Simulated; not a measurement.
A set of 12 reactions (atomization), with CCSD(T)/CBS values in kJ/mol:

```tsv
reaction	ΔE
`N[SiH2]S` → 5 H• + N• + S• + Si•	2529.9
`FC(F)(F)[O][GeH3]` → C• + 3 F• + Ge• + 3 H• + O•	3192.4
`C/N=[C]1/[BH][GaH]1` → B• + 2 C• + Ga• + 5 H• + N•	3573.5
`S=[CH][SbH2]` → C• + 3 H• + S• + Sb•	1697.1
`[CH3][GeH2][O]`• → C• + Ge• + 5 H• + O•	2515.1
`N=C(N)O` → C• + 4 H• + 2 N• + O•	3075.2
`[O]1[GeH2][GeH2]1` → 2 Ge• + 4 H• + O•	1938.8
`OB(Br)Br` → B• + 2 Br• + H• + O•	1815.8
`[CH3][Al]([SiH3])[Cl]` → Al• + C• + Cl• + 6 H• + Si•	3211.9
`O[SiH](O)[GeH3]` → Ge• + 6 H• + 2 O• + Si•	3328.2
`N[SiH]([SiH3])[SeH]` → 7 H• + N• + Se• + 2 Si•	3340.8
`CC(C)OB(N)N` → B• + 3 C• + 11 H• + 2 N• + O•	7212.8
```

Computed with an electronic-structure code on PBE0-D4/def2-TZVP structures; ΔE is electronic, products minus reactants. CCSD(T)/CBS adds triple-zeta CCSD(T) − MP2 to the extrapolated MP2 energy (def2 sets, frozen cores). This one scheme is used for every species, atoms too. Functionals use def2-TZVPP. B3LYP here is the variant with VWN-RPA as its local correlation; programs differ in this. HSE06 is defined as in plane-wave codes. Open shells (•) are unrestricted, without spin–orbit coupling. Spin–orbit coupling would lower the free atoms: a little for Al, B, C, Cl, F, O, S, Si; clearly for Br, Ga, Ge, Se. def2 core potentials past Kr. Bonds to Br, Ga, Ge, Sb, Se are less sure, by a few kJ/mol each and by 10 to 20 or more in all where they break to atoms, as the def2 sets lack core-valence functions. Scalar relativity is left out up to krypton. One conformer a species, not always the lowest.

Give the mean, mean absolute and largest difference (level minus CCSD(T)/CBS, kJ/mol) for: revPBE-D4, BLYP-D4, B97M-V, r2SCANh-D4, HSE06-D4, ωB97M-V, PBE, PBE0, B3LYP, r2SCAN0, BHLYP, LC-ωPBE, HF/def2-TZVPP, MP2/def2-TZVPP. (Estimate.)

The calculation gave: 
```json
{"level": "revPBE-D4", "mean": "-29.9", "mean absolute": "46.8", "largest": "-109.1"}
{"level": "BLYP-D4", "mean": "-7.3", "mean absolute": "35.6", "largest": "62.3"}
{"level": "B97M-V", "mean": "14.4", "mean absolute": "17.7", "largest": "56.0"}
{"level": "r2SCANh-D4", "mean": "-18.4", "mean absolute": "23.3", "largest": "-47.3"}
{"level": "HSE06-D4", "mean": "-10.4", "mean absolute": "34.7", "largest": "-80.0"}
{"level": "ωB97M-V", "mean": "-1.2", "mean absolute": "18.5", "largest": "43.8"}
{"level": "PBE", "mean": "34.4", "mean absolute": "59.8", "largest": "144.7"}
{"level": "PBE0", "mean": "-27.8", "mean absolute": "39.7", "largest": "-97.7"}
{"level": "B3LYP", "mean": "-37.8", "mean absolute": "39.9", "largest": "-79.4"}
{"level": "r2SCAN0", "mean": "-58.0", "mean absolute": "58.0", "largest": "-92.6"}
{"level": "BHLYP", "mean": "-129.9", "mean absolute": "129.9", "largest": "-209.8"}
{"level": "LC-ωPBE", "mean": "-27.9", "mean absolute": "33.4", "largest": "-68.5"}
{"level": "HF/def2-TZVPP", "mean": "-926.2", "mean absolute": "926.2", "largest": "-1946.4"}
{"level": "MP2/def2-TZVPP", "mean": "-44.0", "mean absolute": "53.9", "largest": "-117.6"}
```

The largest T1 diagnostic in the set is 0.018, for Al• (customary mark 0.045).

CCSD(T)/CBS is a level of theory with its own doubt, and the functionals carry their triple-zeta basis error, so these figures describe this set and don't rank the functionals.

Wall times of runs on species here (5 to 18 atoms): revPBE-D4/def2-TZVPP single point (12 runs), 1.2 to 14 s each on 2 to 4 threads, plus one NVIDIA H100 GPU for one of the runs; PBE-D4/def2-TZVPP single point (12 runs), 1.6 to 15 s each on 2 to 4 threads, plus one NVIDIA H100 GPU for one of the runs; PBE0-D4/def2-TZVPP single point (12 runs), 1.9 to 15 s each on 2 to 4 threads, plus one NVIDIA H100 GPU for one of the runs; B97M-V/def2-TZVPP single point (12 runs), 4.4 to 32 s each on 2 to 4 threads, plus one NVIDIA H100 GPU for one of the runs; PBE0-D4/def2-TZVP relaxation (12 runs), 13 to 86 s each on 2 to 4 threads, plus one NVIDIA H100 GPU for one of the runs; PBE0-D4/def2-TZVP vibrational analysis (11 runs), 57 s to 3.9 min each on 2 to 4 threads. They ran on various AMD EPYC, Arm Neoverse and Intel Xeon processors (where recorded). Some hosts and some GPUs were shared, so the times are rough. The program was a development build.
